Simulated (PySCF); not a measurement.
Cyclohexylamine, C6H13N.
Atom-mapped SMILES: `[NH2:1][CH:2]1[CH2:3][CH2:4][CH2:5][CH2:6][CH2:7]1` (hydrogens: H8, H9 on N1; H10 on C2; H11, H12 on C3; H13, H14 on C4; H15, H16 on C5; H17, H18 on C6; H19, H20 on C7)

Cartesian coordinates in Å at the PBE0-D3(BJ)/def2-SVP level; atoms count from 1:
```
atom  x, y, z in Å
N1     2.254   -0.428    0.134
C2     0.839   -0.155    0.309
C3     0.016   -1.267   -0.334
C4    -1.483   -1.055   -0.156
C5    -1.923    0.310   -0.675
C6    -1.118    1.431   -0.028
C7     0.380    1.212   -0.211
H8     2.484   -0.403   -0.859
H9     2.809    0.308    0.567
H10    0.635   -0.183    1.397
H11    0.255   -1.296   -1.415
H12    0.338   -2.235    0.080
H13   -2.044   -1.859   -0.660
H14   -1.733   -1.132    0.918
H15   -1.778    0.345   -1.770
H16   -3.001    0.459   -0.501
H17   -1.417    2.410   -0.438
H18   -1.349    1.466    1.052
H19    0.635    1.274   -1.286
H20    0.954    2.010    0.291
```

The closed-shell ground state was solved at several levels (PySCF, density fitting, gas phase, non-relativistic).

```json
{"level": "BHandHLYP/def2-SVPD", "basis functions": "244", "total energy (Eh)": "-290.8473", "HOMO (eV)": "-8.20", "LUMO (eV)": "1.28", "gap (eV)": "9.48", "dipole (D)": "1.35"}
{"level": "PBE0/pcSseg-0", "basis functions": "89", "total energy (Eh)": "-290.2101", "HOMO (eV)": "-6.29", "LUMO (eV)": "2.05", "gap (eV)": "8.34", "dipole (D)": "1.59"}
{"level": "PBE0/6-311+G(2d,p)", "basis functions": "267", "total energy (Eh)": "-290.9598", "HOMO (eV)": "-6.79", "LUMO (eV)": "0.29", "gap (eV)": "7.08", "dipole (D)": "1.34"}
{"level": "HF/def2-SVPD", "basis functions": "244", "total energy (Eh)": "-289.0399", "HOMO (eV)": "-10.39", "LUMO (eV)": "2.84", "gap (eV)": "13.23", "dipole (D)": "1.39"}
{"level": "PBE0/STO-3G", "basis functions": "48", "total energy (Eh)": "-287.3856", "HOMO (eV)": "-3.74", "LUMO (eV)": "9.43", "gap (eV)": "13.17", "dipole (D)": "1.41"}
{"level": "PBE0/pcSseg-1", "basis functions": "184", "total energy (Eh)": "-290.8388", "HOMO (eV)": "-6.70", "LUMO (eV)": "1.47", "gap (eV)": "8.17", "dipole (D)": "1.31"}
{"level": "PBE0/def2-SVPD", "basis functions": "244", "total energy (Eh)": "-290.6913", "HOMO (eV)": "-6.79", "LUMO (eV)": "0.78", "gap (eV)": "7.57", "dipole (D)": "1.31"}
{"level": "CAM-B3LYP/def2-SVPD", "basis functions": "244", "total energy (Eh)": "-290.8689", "HOMO (eV)": "-8.25", "LUMO (eV)": "1.43", "gap (eV)": "9.68", "dipole (D)": "1.36"}
{"level": "CAM-B3LYP/pcSseg-1", "basis functions": "184", "total energy (Eh)": "-291.0249", "HOMO (eV)": "-8.13", "LUMO (eV)": "2.32", "gap (eV)": "10.45", "dipole (D)": "1.33"}
```

Problem. Estimate the row for PBE/def2-SVPD, a basis of 244 functions; the other rows only guide the guess.

Solution. Total energy -290.6388 Eh, HOMO -5.34 eV, LUMO 0.06 eV, gap 5.40 eV, dipole 1.27 D.

Problem. Over all these levels, which gives the widest orbital gap and which the narrowest?

Solution. HF/def2-SVPD (Hartree–Fock, all exact exchange) has the widest, 13.23 eV, and PBE/def2-SVPD (GGA) the narrowest, 5.40 eV. The two share the basis. From the narrowest to the widest the HOMO moves by -5.05 eV and the LUMO by +2.78 eV.

Problem. How much does the basis alone move the frontier levels among the 5 PBE0 rows?

Solution. The HOMO by 3.05 eV and the LUMO by 9.14 eV. By rising basis size (HOMO, LUMO in eV): STO-3G -3.74, 9.43; pcSseg-0 -6.29, 2.05; pcSseg-1 -6.70, 1.47; def2-SVPD -6.79, 0.78; 6-311+G(2d,p) -6.79, 0.29.

Problem. In the def2-SVPD basis, how does the gap go with the fixed share of exact exchange?

Solution. PBE (0 %) 5.40 eV; PBE0 (25 %) 7.57 eV; BHandHLYP (50 %) 9.48 eV; HF (100 %) 13.23 eV. Each rise in the share widens the gap here.

Problem. How far do the dipole and the HOMO energy spread over the levels?

Solution. The dipole runs from 1.27 to 1.59 D (mean 1.36 D) and the HOMO from -10.39 to -3.74 eV.

One conformer stands for the species.

Time and hardware: 10 timed runs behind this (inputs of 20 atoms) took 5.3 s to 2.1 min of wall time each (median 41 s), on one thread (processor not recorded). Of these: PBE0/STO-3G NMR shielding, 5.3 s; PBE0/pcSseg-1 NMR shielding, 20 s; TDDFT HF/def2-SVPD, 35 s; PBE0/6-311+G(2d,p) NMR shielding, 47 s; TDDFT PBE0/def2-SVPD, 1.7 min; TDDFT CAM-B3LYP/def2-SVPD, 2.1 min. Each time covers all that its run computed.
